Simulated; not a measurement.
C$_{5}$H$_{13}$O$_{3}$Si, charge -1, singlet, geometry from GFN2-xTB (a state made from the parent by changing its charge) (a gas-phase anion, which may not be bound at this level); B3LYP/STO-3G.

Input for the program:
Input:
```yaml
crystal:
  periodic: [false, false, false]
  atoms:
    - {symbol: C, position_ang: [2.92237817, 0.77398995, 1.61569906]}
    - {symbol: C, position_ang: [1.75021911, 0.94838033, 0.65023677]}
    - {symbol: O, position_ang: [1.03712370, -0.22570211, 0.53698829]}
    - {symbol: Si, position_ang: [0.10784609, -0.47823080, -0.86526091]}
    - {symbol: C, position_ang: [-0.21174944, -2.35403377, -0.65381762]}
    - {symbol: O, position_ang: [0.68187867, 0.05422460, -2.18509740]}
    - {symbol: O, position_ang: [-1.37181797, 0.26404594, -0.50486121]}
    - {symbol: C, position_ang: [-1.99080766, 0.14018962, 0.72199188]}
    - {symbol: C, position_ang: [-2.95457950, 1.30613660, 0.94841538]}
    - {symbol: H, position_ang: [3.48112462, 1.70438206, 1.70950690]}
    - {symbol: H, position_ang: [2.55665386, 0.47649589, 2.59704553]}
    - {symbol: H, position_ang: [3.58342059, -0.00557516, 1.24481265]}
    - {symbol: H, position_ang: [2.12242612, 1.25824295, -0.33576570]}
    - {symbol: H, position_ang: [1.09364176, 1.75928563, 1.01732655]}
    - {symbol: H, position_ang: [0.61168567, -2.93635489, -1.05632001]}
    - {symbol: H, position_ang: [-0.35797720, -2.65468096, 0.38066677]}
    - {symbol: H, position_ang: [-1.10448079, -2.62679921, -1.21217603]}
    - {symbol: H, position_ang: [-2.55752204, -0.80827856, 0.77143532]}
    - {symbol: H, position_ang: [-1.24877414, 0.12061528, 1.53558720]}
    - {symbol: H, position_ang: [-3.69939736, 1.32640823, 0.15577847]}
    - {symbol: H, position_ang: [-3.45596206, 1.20866755, 1.91146958]}
    - {symbol: H, position_ang: [-2.40492344, 2.24429829, 0.92289512]}
basis:
  gaussian:
    orbitals: STO-3G
hamiltonian:
  xc: b3lyp
total_charge: -1
magnetization: {spin_polarized: true}
```

Task: Write the output that the program gives for this input, abridged.

Result: 
```
Functional definition: B3LYP
864 factors; integrals over basis functions are off by at most 3.6e-5 eV
mean field evaluation 1: about -19165.6873 eV, gradient 3.0e1 eV
mean field evaluation 2: about -19114.9708 eV, gradient 1.1e2 eV
mean field evaluation 4: about -19172.3097 eV, gradient 5.1e0 eV
mean field evaluation 8: about -19172.3979 eV, gradient 5.3e-2 eV
mean field -19172.39789428 eV, -704.5726270969 hartree, gradient 3.2e-5 eV, S^2 0.000000; 0 other end points of the search recorded, 0 dependent functions left out
reference -19172.39816647 eV, -704.5726370997 hartree; 41, 41 occupied and 21, 21 virtual orbitals, 864 factors
Total energy: -19172.39816647 eV, -704.5726370997 hartree
```
